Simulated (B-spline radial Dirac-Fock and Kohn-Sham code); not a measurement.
## Photoemission from Po at 4960 eV, detector at θ = 45°, φ = 0°

System: the free polonium atom in the configuration [Xe] 4f14 5d10 6s2 6p4. These are calculated numbers from an atomic code on a B-spline grid; the model is Dirac-Hartree-Slater photoionisation with a Latter tail; cross sections with all multipoles, angular parameters from the dipole term and its interference with E2. Thresholds are tabulated edges, those marked * orbital energies of the model. For linearly polarised light dσ/dΩ = σ/(4π) [1 + β P₂(cos θ) + (δ + γ cos²θ) sin θ cos φ], with θ from the polarisation vector and φ the angle between the beam and the projection of the electron momentum on the plane normal to the polarisation. The dipole factor is 1 + βP₂ and the non-dipole term is the rest of the bracket. Open shells are filled statistically over j.

Input file task.json (cfg lists n, l and occupation; rrms is the nuclear radius in fm):

```json
{"items": [{
  "Z": 84,
  "q": 0,
  "cfg": [[1, 0, 2], [2, 0, 2], [2, 1, 6], [3, 0, 2], [3, 1, 6], [3, 2, 10], [4, 0, 2], [4, 1, 6], [4, 2, 10], [4, 3, 14], [5, 0, 2], [5, 1, 6], [5, 2, 10], [6, 0, 2], [6, 1, 4]],
  "A": 209,
  "rrms": 5.5628,
  "do": "xps",
  "hv": [62.2, 75.5, 87.2, 106.0, 123.0, 126.0, 128.0, 197.0, 386.0, 400, 442.0, 521.0, 571.0, 600, 800, 840.0, 1253.6, 1880.0, 2000, 2520.0, 2984.4, 3230.0, 3380.0, 4060.0, 4960.0, 5400.0, 5414.7, 5770.0, 15000],
  "edges": {"K": 93105.0, "L1": 16939.0, "L2": 16244.0, "L3": 13814.0, "M1": 4149.0, "M2": 3854.0, "M3": 3302.0, "M4": 2798.0, "M5": 2683.0, "N1": 995.0, "N2": 851.0, "N3": 705.0, "N4": 500.0, "N5": 473.0, "N6": 184.0, "N7": 184.0, "O1": 177.0, "O2": 132.0, "O3": 104.0}
}]}
```

Run with: `python xray2_run.py task.json out`

```csv
subshell,threshold (eV),σ (kb),β,γ,δ,dipole factor,non-dipole term,dσ/dΩ (kb/sr)
3s,4149.0,14.1,1.85,1.16,0.000,1.462,+0.409,2.10
3p1/2,3854.0,21.1,1.36,0.40,0.045,1.341,+0.174,2.55
3p3/2,3302.0,47.8,1.47,0.05,0.017,1.367,+0.031,5.32
3d3/2,2798.0,57.2,1.18,0.02,0.068,1.295,+0.054,6.14
3d5/2,2683.0,77.4,1.20,0.11,0.065,1.300,+0.086,8.54
4s,995.0,4.71,1.88,0.18,-0.003,1.471,+0.062,0.574
4p1/2,851.0,5.95,1.69,-0.01,-0.007,1.422,-0.008,0.670
4p3/2,705.0,11.9,1.73,-0.04,0.008,1.432,-0.008,1.35
4d3/2,500.0,10.2,1.40,0.42,0.064,1.350,+0.193,1.25
4d5/2,473.0,13.7,1.32,0.48,0.063,1.331,+0.215,1.69
4f5/2,184.0,2.76,0.96,1.00,0.220,1.241,+0.508,0.385
4f7/2,184.0,3.42,0.94,1.01,0.224,1.234,+0.516,0.476
5s,177.0,1.11,1.89,0.08,-0.003,1.472,+0.025,0.132
5p1/2,132.0,1.25,1.71,0.00,-0.008,1.428,-0.006,0.141
5p3/2,104.0,2.39,1.76,-0.01,0.009,1.440,+0.001,0.274
5d3/2,41.47*,1.42,1.42,0.48,0.061,1.355,+0.212,0.176
5d5/2,37.74*,1.87,1.33,0.53,0.062,1.333,+0.233,0.232
6s,19.81*,0.165,1.89,0.06,-0.003,1.472,+0.020,0.0196
6p1/2,9.81*,0.0878,1.72,0.00,-0.008,1.429,-0.006,0.00994
6p3/2,7.07*,0.140,1.76,-0.01,0.009,1.441,+0.003,0.0161
```
